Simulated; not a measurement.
Geometry optimisation, RKS PBE-D4/def2-SVP.

The input (input.yaml):

```yaml
crystal:
  periodic: [false, false, false]
  atoms:
    - { symbol: C, position_ang: [-1.3304, 0.1968, 1.6674] }
    - { symbol: Sb, position_ang: [-0.2939, -1.5831, 1.2298] }
    - { symbol: C, position_ang: [-1.06249, -2.52549, 2.99143] }
    - { symbol: Al, position_ang: [1.86765, -0.84104, 2.55827] }
    - { symbol: Si, position_ang: [1.69422, 0.1952, 4.64293] }
    - { symbol: H, position_ang: [-1.267, 0.5101, 2.7285] }
    - { symbol: H, position_ang: [-0.9534, 1.0757, 1.0431] }
    - { symbol: H, position_ang: [-2.414, 0.1089, 1.4145] }
    - { symbol: H, position_ang: [-2.19019, -2.81347, 2.83528] }
    - { symbol: H, position_ang: [-0.52196, -3.48551, 3.19305] }
    - { symbol: H, position_ang: [-1.01236, -1.87042, 3.86128] }
    - { symbol: H, position_ang: [3.29685, -0.98639, 1.84789] }
    - { symbol: H, position_ang: [1.04766, -0.70181, 5.55293] }
    - { symbol: H, position_ang: [2.99152, 0.58157, 5.13088] }
    - { symbol: H, position_ang: [0.84667, 1.39736, 4.5232] }
basis:
  gaussian: { orbitals: def2-SVP }
hamiltonian:
  xc: pbe
  dispersion: d4
relax:
  f_tol: 0.015
  max_steps: 40
```

Run as:

```bash
$ dft run input.yaml --threads 2 --pin off --max-ram 3072MiB --backend cpu --events-out ev --progress --plain --runs-dir out
```

**Question.** Where does it end, and by what steps?

**Answer.** It converged. After 7 steps the energy has fallen by 0.461 eV; H11 moved furthest, 0.18 Å.

```tsv
step	energy less start (eV)	largest force component (eV/Å)	accepted
0	0.0000	2.314	yes
1	-0.3836	0.657	yes
2	-0.4198	0.457	yes
3	-0.4395	0.192	yes
4	-0.4579	0.053	yes
5	-0.4601	0.031	yes
6	-0.4604	0.017	yes
7	-0.4607	0.013	yes
```

```xyz
15
Properties=species:S:1:pos:R:3
C -1.326 0.298 1.671
Sb -0.347 -1.630 1.171
C -1.074 -2.615 3.023
Al 1.912 -0.858 2.405
Si 1.651 0.225 4.614
H -1.123 0.600 2.716
H -0.975 1.089 0.981
H -2.417 0.163 1.533
H -2.164 -2.775 2.906
H -0.581 -3.599 3.144
H -0.888 -1.992 3.918
H 3.383 -1.058 1.783
H 0.934 -0.699 5.574
H 2.935 0.652 5.283
H 0.779 1.456 4.498
```

Whether the end is a true minimum wasn't checked by a vibrational analysis.

Run time: 27 s on 2 threads of Intel(R) Xeon(R) CPU @ 2.80GHz (Skylake/Cascade Lake) (shared host), peak memory 0.23 GiB.
